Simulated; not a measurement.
Reactions of C₂H₇GaO, SMILES `OC[CH2][GaH2]`.

Isolated molecules relaxed with PBE0-D4/def2-TZVP; ΔE leaves out vibrations. CCSD(T)/CBS adds triple-zeta CCSD(T) − MP2 to the extrapolated MP2 energy (def2 sets, frozen cores). This one scheme is used for every species, atoms too. Open shells (•) are unrestricted, without spin–orbit coupling. Spin–orbit coupling would lower the free atoms: a little for C, O; clearly for Ga. Bonds to As, Ga are less sure, by a few kJ/mol each and by 10 to 20 or more in all where they break to atoms, as the def2 sets lack core-valence functions. Scalar relativity is left out up to krypton. Each species was taken in one conformer, which may not be the lowest. Close contacts that the SMILES don't draw, and that count in the energies: Ga···O 2.21 Å in `OC[CH2][GaH2]`.

| reaction | MP2/CBS(def2) (kcal/mol) |
| --- | --- |
| `OC[CH2][GaH2]` + `F[SiH3]` → `F[SiH2][GaH2]` + `CCO` | 4.9 |
| `OC[CH2][GaH2]` + `NC=C=O` → `O=C=CNCO` + `[CH3][GaH2]` | 10.0 |
| `OC[CH2][GaH2]` + `C[SiH2]O` → `C[SiH2][GaH2]` + `OCCO` | 46.1 |
| `OC[CH2][GaH2]` + HCl → `[Cl][GaH2]` + `CCO` | -27.4 |
| `OC[CH2][GaH2]` → 2 C• + Ga• + 7 H• + O• | 909.7 |
| `OC[CH2][GaH2]` + NH₃ → `NCCO` + `[GaH3]` | 23.7 |
| `OC[CH2][GaH2]` → `CO[CH2][GaH2]` | 23.7 |
| `OC[CH2][GaH2]` + `[AsH3]` → `[GaH2][AsH2]` + `CCO` | -11.9 |
| `OC[CH2][GaH2]` + `[SiH3]CS` → `[SiH3]C[S][GaH2]` + `CCO` | -21.7 |
| `OC[CH2][GaH2]` → `[CH3][GaH][CH2]O` | 3.9 |

Problem. Give the CCSD(T)/CBS values in the same order. (Estimate.)

Solution. The program gave: 2.8, 9.8, 42.3, -27.4, 900.8, 22.1, 22.5, -11.7, -21.4, 4.1 kcal/mol.

Largest T1 diagnostic: 0.015, for `NC=C=O`.

Wall-clock times of runs on species here (2 to 11 atoms): PBE0-D4/def2-TZVP relaxation (21 runs), 0.65 s to 4.6 min each on 2 to 4 threads, plus one NVIDIA H100 GPU for one of the runs; PBE0-D4/def2-TZVP vibrational analysis (18 runs), 1.5 s to 4.9 min each on 2 to 4 threads. They ran on various AMD EPYC, Arm Neoverse and Intel Xeon processors (where recorded). Some hosts and some GPUs were shared, and the program was a development build.
